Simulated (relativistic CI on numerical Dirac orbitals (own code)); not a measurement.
Energy levels of Th LXXXVIII

Method of calculation: Dirac-Coulomb-Breit CI, orbitals from a KLI potential per configuration, model QED, unscaled Slater integrals (own radial code, finite nucleus).

Configuration list (outside the closed core 1s2): 2s, 2p, 3s, 3p, 3d, 4s, 4p, 4d, 4f, 5s, 5p, 5d, 5f, 5g. Levels of other configurations are missing.

The lowest level is 2s ²S1/2, with 100 % of that term; Hund's rules for 2s give ²S with J = 1/2, in agreement.

```tsv
No.	Configuration	Term	J	E (eV)	%	Landé g	jj configuration (%)
1	2s	²S	1/2	0.0	100	1.921	2s (100)
2	2p	²P°	1/2	273.9	100	0.585	2p1/2 (100)
3	2p	²P°	3/2	4031.3	100	1.277	2p3/2 (100)
4	3s	²S	1/2	17781.6	100	1.967	3s (100)
5	3p	²P°	1/2	17852.9	100	0.631	3p1/2 (100)
6	3p	²P°	3/2	18976.1	100	1.309	3p3/2 (100)
7	3d	²D	3/2	18987.3	100	0.774	3d3/2 (100)
8	3d	²D	5/2	19276.7	100	1.177	3d5/2 (100)
9	4s	²S	1/2	23809.2	100	1.983	4s (100)
10	4p	²P°	1/2	23837.4	100	0.647	4p1/2 (100)
11	4p	²P°	3/2	24306.1	100	1.320	4p3/2 (100)
12	4d	²D	3/2	24311.0	100	0.785	4d3/2 (100)
13	4f	²F°	5/2	24434.1	100	0.843	4f5/2 (100)
14	4d	²D	5/2	24434.2	100	1.187	4d5/2 (100)
15	4f	²F°	7/2	24492.8	100	1.130	4f7/2 (100)
16	5s	²S	1/2	26524.1	100	1.990	5s (100)
17	5p	²P°	1/2	26538.1	100	0.654	5p1/2 (100)
18	5p	²P°	3/2	26775.3	100	1.325	5p3/2 (100)
19	5d	²D	3/2	26777.9	100	0.790	5d3/2 (100)
20	5f	²F°	5/2	26841.0	100	0.848	5f5/2 (100)
21	5d	²D	5/2	26841.0	100	1.192	5d5/2 (100)
22	5g	²G	7/2	26871.1	100	0.880	5g7/2 (100)
23	5f	²F°	7/2	26871.1	100	1.135	5f7/2 (100)
24	5g	²G	9/2	26888.8	100	1.103	5g9/2 (100)
```

Energies count from the lowest computed level; ° marks odd parity. Filled j subshells are mostly left out of the jj labels.

The mean weight of the leading LS term, summed over parents, in these 24 levels is 100 %, and that of the leading jj configuration (from the same eigenvectors) 100 %.

At this charge energies of transitions that change n are usually good to better than 1 %, and those within a shell (Δn = 0) to a few per cent.

Time and hardware: the run behind this took 0.39 s (wall time) on one thread (processor not recorded).
